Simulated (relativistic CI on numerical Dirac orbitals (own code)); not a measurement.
**Radial parameters of Ds59+**

Method of calculation: Dirac-Coulomb-Breit CI, separate exchange-only KLI orbitals for each configuration, model QED (radiative potential, 1s self-energy scaled to tabulated hydrogen-like ionisation energies), unscaled Slater integrals (own radial code, finite nucleus).

Slater integrals F^k, G^k are unscaled and averaged over j, outside the closed core [Ar] 3d10 4p6 4d10; ζ comes from projecting the Hamiltonian with its Breit term on Σ l·s of the shell.

- 4s2.4f5: F^2(4f,4f) = 458950, F^4(4f,4f) = 301610, F^6(4f,4f) = 221400, ζ(4f) = 90806 cm⁻¹; <r>(4f) = 0.2329, <r^2>(4f) = 0.06142 (bohr units).
- 4s2.4f4.5s: F^2(4f,4f) = 461240, F^4(4f,4f) = 303200, F^6(4f,4f) = 222590, ζ(4f) = 91880, G^3(4f,5s) = 63224 cm⁻¹; <r>(4f) = 0.2319, <r^2>(4f) = 0.06088, <r>(5s) = 0.4038, <r^2>(5s) = 0.1826 (bohr units).
- 4s2.4f3.5s2: F^2(4f,4f) = 463640, F^4(4f,4f) = 304870, F^6(4f,4f) = 223850, ζ(4f) = 92961 cm⁻¹; <r>(4f) = 0.2308, <r^2>(4f) = 0.06032 (bohr units).

Averages of the first 8 configurations, taken without configuration mixing, which lowers the lowest level and can move excited configurations by several eV; other configurations of the list can lie among them:

```tsv
Configuration	Parity	States	Average energy above the lowest level (eV)
4s2.4f5	odd	2002	124.7
4s2.4f4.5s	even	2002	765.4
4s2.4f3.5s2	odd	364	1425.4
4s2.4f4.5p	odd	6006	1075.7
4s.4f6	even	6006	2037.6
4s2.4f3.5s.5p	even	4368	1730.9
4s2.4f3.5p2	odd	5460	2046.6
4s2.4f4.6s	even	2002	1871.0
```

Timing: the run behind this took 2.1 s of wall time on one thread (processor not recorded).
